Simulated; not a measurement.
`C[CH2][Mg][NH2]` + HBr → `C[CH2][Mg][Br]` + NH₃ at 500 K and 1 bar (ligand exchange at a Mg–N bond).

Computed with an electronic-structure code on PBE0-D4/def2-TZVP structures; ΔE is electronic, products minus reactants. CCSD(T)/CBS is the MP2 limit (def2-TZVPP, def2-QZVPP) plus CCSD(T) − MP2 in def2-TZVPP, frozen cores. This one scheme is used for every species. For Br, Mg outer-core shells are correlated without core-valence functions, which leaves a few kJ/mol of doubt a bond. Scalar relativity is left out up to krypton. One conformer a species, not always the lowest.

| species | CCSD(T)/CBS energy (Eh) | H − E (kJ/mol) | S (J/(mol·K)) |
| --- | --- | --- | --- |
| `C[CH2][Mg][NH2]` | -334.92798 | 277.2 | 422.9 |
| HBr | -2573.91920 | 30.5 | 213.7 |
| `C[CH2][Mg][Br]` | -2852.39929 | 210.5 | 399.9 |
| NH₃ | -56.50880 | 108.2 | 211.8 |

H − E and S are ideal-gas, rigid-rotor, harmonic terms from PBE0-D4/def2-TZVP, for one conformer and one mirror image of each species. 1 Eh = 2625.50 kJ/mol, R = 8.31446 J/(mol·K).

Problem. By hand: ΔE, ΔH, ΔS and ΔG.

Solution. ΔE = (-2852.39929) + (-56.50880) − (-334.92798) − (-2573.91920) = -0.06091 Eh = -159.9 kJ/mol. Δ(H − E) = 210.5 + 108.2 − 277.2 − 30.5 = 11.0, so ΔH = -148.9 kJ/mol. ΔS = 399.9 + 211.8 − 422.9 − 213.7 = -24.9 J/(mol·K). ΔG = -148.9 − 500 × (-24.9)/1000 = -136.5 kJ/mol.

Problem. By hand: the equilibrium constant, and the temperature at which ΔG would vanish if ΔH and ΔS stayed fixed.

Solution. log₁₀ K = −ΔG/(RT ln 10) = 14.3. ΔG = 0 at ΔH/ΔS = 5980 K, far beyond where these terms or the molecules hold.

ΔH outweighs TΔS. A doubt of 5 kJ/mol in ΔE shifts log₁₀ K by 0.5 here. Other conformers and mirror images would add mixing entropy, several J/(mol·K) or more a flexible species. Modes under 60 cm⁻¹, often nearly free rotors, make the harmonic entropy too high. These are equilibria of isolated gas molecules and say nothing of rates. Largest T1 diagnostic: 0.009 (customary marks: 0.02 for closed shells, 0.045 for open ones).

Wall times of runs on species here (2 to 11 atoms): PBE0-D4/def2-TZVPP single point (4 runs), 0.46 to 2.2 s each on 2 to 4 threads; PBE0-D4/def2-TZVP relaxation (4 runs), 2.4 to 16 s each on 2 to 4 threads; CCSD(T)/def2-QZVPP single point (2 runs), 6.5 to 10 s each on 2 threads; MP2/def2-QZVPP single point (2 runs), 15 to 17 s each on 4 threads; CCSD(T)/def2-TZVPP single point (4 runs), 0.89 s to 1.7 min each on 2 to 4 threads; PBE0-D4/def2-TZVP vibrational analysis (4 runs), 3.5 s to 1.7 min each on 2 to 4 threads. They ran on various AMD EPYC, Arm Neoverse and Intel Xeon processors. The hosts were shared, and the program was a development build.
